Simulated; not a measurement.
Species: Co. Configuration: [Ar] 3d7 4s2.

All-electron calculation, Dirac Kohn-Sham, PBEsol, spin-unpolarised, spherical densities, point nucleus; open shells are shared between the two j in proportion to 2j + 1. Program: a radial shooting solver on a logarithmic mesh with Libxc functionals.

Energy parts (hartree):
total: -1391.93491
kinetic: 1412.68387
electron-nucleus: -3338.99930
Hartree: 592.46403
exchange-correlation: -58.08351

Orbitals (lengths in bohr, moments of r in powers of bohr; r(max) is where P^2 peaks):
orbital,occ.,eigenvalue (hartree),<r^4>,<1/r>,r(max),small-component weight
1s1/2,2,-278.7000,0.00004649,27.02,0.03680,9.44e-03
2s1/2,2,-32.99353,0.01038,5.833,0.2133,1.75e-03
2p1/2,2,-28.63171,0.007618,5.784,0.1703,1.73e-03
2p3/2,4,-28.08780,0.007982,5.673,0.1729,1.71e-03
3s1/2,2,-3.75258,0.7824,1.837,0.6689,3.84e-04
3p1/2,2,-2.45264,1.065,1.708,0.6734,3.42e-04
3p3/2,4,-2.38443,1.119,1.681,0.6809,3.35e-04
3d3/2,2.8,-0.30669,7.281,1.289,0.6654,2.14e-04
3d5/2,4.2,-0.29962,7.539,1.281,0.6682,2.12e-04
4s1/2,2,-0.20171,165.0,0.4526,2.318,3.25e-05

The highest occupied level is 4s1/2 at -5.489 eV. Summed over all electrons, <r^2> = 36.93 bohr^2, which gives a Langevin (diamagnetic) susceptibility term of -29.2 x 10^-6 cm^3/mol. The density falls to 0.001 e/bohr^3 at r = 4.37 bohr.

Cost: the calculation behind this took 0.12 s (wall time) on one thread (processor not recorded).
